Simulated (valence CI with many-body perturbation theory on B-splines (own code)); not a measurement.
## Fm LII: one-electron terms

Method: relativistic CI+MBPT: three valence electrons over a frozen Dirac-Fock core [Kr] 4d10, radial functions for each j: 7 s, 7 p, 7 d, 7 f, 4 g, 2 h, with the one-electron correlation potential Σ1 (screened to all orders), the two-electron term Σ2, the three-electron term Σ3, Breit, model QED; selected single and double excitations, second order for the rest, scaled by the run's own slope (own B-spline code, finite nucleus).

The last digits are not significant, and no measured levels were compared; by estimate large intervals hold to a few tenths of a per cent, small ones and those within an open d or f shell to about a per cent. The list stops below the first excitations out of the core.

These are the spectroscopic orbitals of the CI (the correlating ones are not listed), shaped by the core and the other valence electrons. h is the expectation value of the core's Dirac-Fock operator, without the valence repulsion; Σ1 is computed up to l = 3 at one energy for each symmetry, that of its lowest orbital but kept below the first core excitation, so for empty shells it is not the orbital's own correlation shift; Breit and QED include the response of the core.

| Orbital | h (hartree) | Σ1 (cm⁻¹) | Breit (cm⁻¹) | QED (cm⁻¹) | ⟨r⟩ (bohr) |
| --- | --- | --- | --- | --- | --- |
| 5s1/2 | -87.924 | -22430 | 18251 | 13717 | 0.4729 |
| 6s1/2 | -56.36 | -7812 | 8932 | 6847 | 0.7385 |
| 7s1/2 | -39.292 | -3932 | 5099 | 4003 | 1.058 |
| 5p1/2 | -84.6 | -21931 | 27555 | 2037 | 0.4766 |
| 6p1/2 | -54.6 | -8039 | 14179 | 1069 | 0.7445 |
| 7p1/2 | -38.243 | -4081 | 8053 | 629 | 1.070 |
| 5p3/2 | -77.989 | -15972 | 13122 | 2490 | 0.5196 |
| 6p3/2 | -51.168 | -6604 | 6999 | 1345 | 0.7959 |
| 7p3/2 | -36.221 | -3502 | 4769 | 803 | 1.131 |
| 5d3/2 | -72.976 | -17102 | 10988 | -601 | 0.5205 |
| 6d3/2 | -48.458 | -7194 | 6043 | -313 | 0.8058 |
| 7d3/2 | -34.592 | -3856 | 3640 | -184 | 1.150 |
| 5d5/2 | -71.684 | -15898 | 7259 | -35.2 | 0.5311 |
| 6d5/2 | -47.767 | -6751 | 3940 | -6.1 | 0.8183 |
| 7d5/2 | -34.177 | -3629 | 2420 | 0.7 | 1.165 |
| 4f5/2 | -109.75 | -33823 | 8921 | -2088 | 0.2628 |
| 5f5/2 | -65.94 | -17167 | 4148 | -699 | 0.5178 |
| 4f7/2 | -108.82 | -32383 | 2886 | -1390 | 0.2665 |
| 5f7/2 | -65.557 | -16513 | 1670 | -435 | 0.5216 |
| 5g7/2 | -60.575 |  | 75.0 | -302 | 0.4882 |
| 5g9/2 | -60.457 |  | -857 | -197 | 0.4900 |

Among the shells of the start configuration 4f3, Σ1 is largest in size for 4f5/2, where it is 0.14 % of h.

Lowest root of each symmetry, sizes in configuration state functions:

| J | Parity | Roots | Reference | Variational | Second order | Change by selected CI (cm⁻¹) | Change by second order (cm⁻¹) |
| --- | --- | --- | --- | --- | --- | --- | --- |
| 1/2 | even | 2 | 62 | 2660 | 2794 | -5944 | -1 |
| 3/2 | even | 3 | 106 | 4495 | 5310 | -3705 | -1 |
| 5/2 | even | 4 | 130 | 5893 | 6442 | -3987 | -2 |
| 7/2 | even | 4 | 131 | 6072 | 6686 | -2967 | -1 |
| 9/2 | even | 4 | 118 | 5782 | 5721 | -3335 | -1 |
| 11/2 | even | 3 | 89 | 4644 | 4509 | -3019 | -1 |
| 13/2 | even | 2 | 59 | 3294 | 3245 | -3519 | -1 |
| 1/2 | odd | 3 | 63 | 2854 | 2600 | -4725 | 0 |
| 3/2 | odd | 7 | 110 | 5181 | 4629 | -4200 | 0 |
| 5/2 | odd | 8 | 130 | 6483 | 5916 | -4970 | 0 |
| 7/2 | odd | 8 | 132 | 6688 | 6396 | -3450 | 0 |
| 9/2 | odd | 8 | 117 | 6178 | 946 | -2655 | 0 |
| 11/2 | odd | 6 | 91 | 5093 | 2075 | -2263 | 0 |
| 13/2 | odd | 4 | 56 | 3866 | 2653 | -2806 | 0 |
| 15/2 | odd | 3 | 29 | 2265 | 278 | -3003 | 0 |
| 17/2 | odd | 1 | 8 | 1212 | 292 | -3250 | 0 |

The run behind this took 41 s on one thread of Intel Xeon at 2.3 GHz. The host was shared, so the time is rough.
